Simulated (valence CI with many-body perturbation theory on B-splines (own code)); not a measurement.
**Level structure of Th16+**

Computed by valence CI with perturbative core correlation (CI+MBPT): six valence electrons over a frozen Dirac-Fock core [Xe] 4f14, a basis of 7 s, 7 p, 8 d, 6 f, 4 g, 1 h functions for each j, with the one-electron correlation potential Σ1 (screened to all orders), the two-electron term Σ2, the three-electron term Σ3, Breit, model QED; selected single and double excitations, second order for the rest, scaled by the run's own slope (own B-spline code, finite nucleus).

No measured spectrum was set against this ion. As an estimate, terms of the open shell hold to 2 to 4 % of their energy, and close levels can change places. Core correlation moves these levels by up to 2600 cm⁻¹, and in measured spectra 5 to 20 % of such shifts remained as error; rates that hang on mixing are uncertain with them. Not all symmetries were solved, so the list stops early. Among the levels kept, up to 670 cm⁻¹ of a level comes from second order outside the variational space, and about a tenth of that is noise between levels of different J, which matters for small intervals. Only levels of the ground parity were solved; by the run's estimate the other parity begins above the list, which can be wrong where configurations are misplaced.

Levels 1 to 5 of 5, with energies above the lowest level, (5d3/2^4 5d5/2^2) J=4. "Leading %" is the weight of the configuration and term that name the level; weights of strongly mixed levels are sums over their largest components and can fall short. In the jj column 3d3/2^4 stands for four electrons in 3d with j = 3/2. Lifetimes count E1, E2, E3, M1 and M2 decay at the calculated energies, and are blank where another channel may lead or the interval is too uncertain; long ones can be off by a factor of two.

```csv
No.,Configuration,Term,J,E (eV),Leading %,Second component,Lifetime,Leading jj
1,5d6,5D,4,0.0000,41,37 % 5d6 3F,,5d3/2^4 5d5/2^2 (92 %)
2,5d6,3P,2,1.388,40,20 % 5d6 3D,627 s,5d3/2^4 5d5/2^2 (93 %)
3,5d6,3P,0,4.322,46,27 % 5d6 1S,4.42 s,5d3/2^4 5d5/2^2 (80 %)
4,5d6,5D,3,6.325,71,18 % 5d6 3F,270 μs,5d3/2^3 5d5/2^3 (93 %)
5,5d6,5D,4,7.034,39,23 % 5d6 3H,254 μs,5d3/2^3 5d5/2^3 (91 %)
```

The ionisation energy to 5d5 4P_5/2 of the next ion comes out as 363.51 eV (NIST: 362 ± 3 eV (theoretical)). All 5 levels together are meant to be complete up to 7.229 eV.

Cost: the run behind this took 38 min of wall time on one thread of Intel Xeon at 2.3 GHz. The host was shared with other jobs.
